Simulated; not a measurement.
Results of a calculation; reference values are marked as such.
Species: U LXXVI. Configuration: [Ne] 3s2 3p5. Level of theory: scalar-relativistic Kohn-Sham, LDA (Slater exchange, VWN5 correlation), spin-polarised, spherical densities, finite nucleus; open shells are filled with parallel spins first (spin-orbit coupling, left out, can overturn this in heavy ions); Fermi nuclear charge, rms radius 5.8571 fm (a radial shooting solver on a logarithmic mesh with Libxc functionals).

Unscreened Slater integrals over Kohn-Sham orbitals (eV). They are taken over the spin-up orbitals.

\begin{tabular}{lr}
integral & value \\ \hline
F0(3p,3p) & 173.91 \\
F2(3p,3p) & 86.373 \\
F0(3p,3s) & 174.36 \\
G1(3p,3s) & 113.28 \\
F0(3p,2p) & 230.48 \\
F2(3p,2p) & 59.901 \\
G0(3p,2p) & 24.336 \\
G2(3p,2p) & 26.938 \\
F0(3s,3s) & 175.26 \\
F0(3s,2p) & 228.56 \\
G1(3s,2p) & 24.489 \\
F0(2p,2p) & 469.52 \\
F2(2p,2p) & 220.62 \\
\end{tabular}

Derived for the open shells (J is the average intra-shell exchange parameter used in DFT+U). 3p: J = F2/5 = 17.27 eV.

Timing: the run behind this needed 0.11 s on one thread (processor not recorded).
